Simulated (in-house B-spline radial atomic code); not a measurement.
# No+: [Kr] (4d3/2)3 (4d5/2)6 4f14 5s2 5p6 5d10 5f14 6s2 6p6 7s2 (with a hole in an inner shell)

Level of theory: Dirac-Hartree-Fock, average of the jj configuration, Fermi nucleus of rms radius 5.89892 fm; calculated with an all-electron radial atomic-structure program (B-spline basis).

Effective charges: Z_r = [3n² - l(l+1)]/(2<r>) from the radius, Z_e = n√(-2ε) from the energy, and Slater's rules. Values are occupation-weighted means over j. An effective charge above Z reflects the relativistic contraction of the inner shells.

| shell | electrons | ε (eV) | <r> (bohr) | Z_r | Z_e | Slater |
| --- | --- | --- | --- | --- | --- | --- |
| 1s | 2 | -150440 | 0.01162 | 129.09 | 105.15 | 101.70 |
| 2s | 2 | -29520 | 0.04782 | 125.46 | 93.16 | 97.85 |
| 2p | 6 | -24227 | 0.04587 | 109.00 | 84.39 | 97.85 |
| 3s | 2 | -7813.6 | 0.1252 | 107.83 | 71.89 | 90.75 |
| 3p | 6 | -6337.2 | 0.1307 | 95.63 | 64.75 | 90.75 |
| 3d | 10 | -4964.9 | 0.1217 | 86.28 | 57.31 | 80.85 |
| 4s | 2 | -2176.3 | 0.2693 | 89.11 | 50.59 | 74.25 |
| 4p | 6 | -1679.7 | 0.2914 | 78.94 | 44.44 | 74.25 |
| 4d | 9 | -1162.4 | 0.3048 | 68.90 | 36.97 | 63.20 |
| 4f | 14 | -695.88 | 0.2922 | 61.60 | 28.61 | 52.45 |
| 5s | 2 | -535.12 | 0.5466 | 68.61 | 31.36 | 45.20 |
| 5p | 6 | -369.73 | 0.6141 | 59.44 | 26.06 | 45.20 |
| 5d | 10 | -188.74 | 0.7123 | 48.43 | 18.62 | 31.85 |
| 6s | 2 | -89.861 | 1.204 | 44.85 | 15.42 | 13.35 |
| 6p | 6 | -46.816 | 1.504 | 35.23 | 11.13 | 13.35 |
| 5f | 14 | -29.777 | 0.9747 | 32.32 | 7.40 | 20.45 |
| 7s | 2 | -13.147 | 3.36 | 21.87 | 6.88 | 3.85 |

The least bound orbital is 7s1/2 at -13.15 eV, and it is also the most diffuse (<r> = 3.36 bohr). The part-filled 4d shell lies below the filled 7s shell in orbital energy.

For the 1s electron the small component carries 16.3 % of the norm, the zero-frequency Breit interaction raises the level by 739.3 eV, self-energy by 541.2 eV, and vacuum polarisation lowers it by 159.3 eV.

The calculation behind this took 2.1 s on one thread (processor not recorded).
